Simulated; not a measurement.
`FBOCF` + `BC` → `CBBF` + `OCF`  (formal exchange of groups at a B–O bond)

Gas-phase electronic energies from the program, PBE0-D4/def2-TZVP geometries. CCSD(T)/CBS is the MP2 limit (def2-TZVPP, def2-QZVPP) plus CCSD(T) − MP2 in def2-TZVPP, frozen cores. This one scheme is used for every species. DFT in def2-TZVPP. One conformer a species, not always the lowest.

`FBOCF`:

Z-matrix (Å, degrees):
```
C
F 1 1.365
O 1 1.386 2 109.2
H 1 1.091 2 108.2 3 117.5
H 1 1.095 2 107.8 3 -121.4
B 3 1.352 1 120.6 2 -93.2
F 6 1.318 3 117.2 1 177.0
H 6 1.196 3 122.5 1 -4.1
```

`BC`:

```xyz
7

B    -0.239    0.459   -0.711
C     0.197   -0.281    0.578
H    -1.388    0.747   -0.897
H     0.550    0.700   -1.580
H    -0.444   -0.119    1.446
H     0.078   -1.347    0.312
H     1.246   -0.159    0.851
```

`CBBF`:

Z-matrix (Å, degrees):
```
C
B 1 1.557
H 1 1.104 2 103.1
H 1 1.091 2 116.5 3 116.2
H 1 1.092 2 114.3 3 -113.6
B 2 1.683 1 124.7 3 -99.1
H 2 1.205 1 117.2 3 80.5
F 6 1.331 2 122.4 1 87.4
H 6 1.210 2 122.4 1 -93.1
```

`OCF`:

```xyz
6

O     0.090    0.920    0.562
C     0.115   -0.326   -0.006
F     0.415   -0.253   -1.352
H    -0.682    1.398    0.245
H    -0.847   -0.848    0.066
H     0.910   -0.891    0.483
```

Is it downhill or uphill in electronic energy at CCSD(T)/CBS, and by how much? (Estimate.)

The calculation gave: Uphill: ΔE = +39.2 kcal/mol.

What do these levels give: r2SCAN-D4, PBE-QIDH, BLYP, r2SCAN0, HF/def2-TZVPP, CCSD/CBS(def2)? (Estimate.)

The program gave: r2SCAN-D4 39.2, PBE-QIDH 39.5, BLYP 37.9, r2SCAN0 39.8, HF/def2-TZVPP 42.5, CCSD/CBS(def2) 39.2 kcal/mol.

Largest T1 diagnostic among the species: 0.013.

Leaving LDA and LC-ωPBE aside and taking each functional with its dispersion term where it has one, the values, not all of them listed here, spread over 5.1 kcal/mol, from revPBE-D4 to BHLYP-D4. LDA lies +2.4 kcal/mol from PBE without D4. From PBE to PBE0 (25 % exact exchange), in def2-TZVPP and without D4, ΔE moves by +1.4 kcal/mol. At CCSD(T), def2-SVP lies +3.8 kcal/mol from the extrapolated value and def2-TZVPP +0.7 kcal/mol.

Wall-clock times of runs on species here (6 to 9 atoms): revPBE-D4/def2-TZVPP single point (4 runs), 0.7 to 3.4 s each on 2 threads; PBE0-D4/def2-TZVPP single point (4 runs), 0.9 to 4.8 s each on 2 threads; PBE-D4/def2-TZVPP single point (4 runs), 0.85 to 4.2 s each on 2 threads; CCSD(T)/def2-QZVPP single point, 6.5 s on one NVIDIA H100 GPU, with 2 threads; PBE0-D4/def2-TZVP relaxation (4 runs), 6.5 to 43 s each on 2 threads; PBE0-D4/def2-TZVP vibrational analysis (4 runs), 24 s to 2.9 min each on 2 threads. They ran on Arm Neoverse N1 or Arm Neoverse V2 (where recorded). Some hosts and some GPUs were shared with other jobs. The program was a development build.
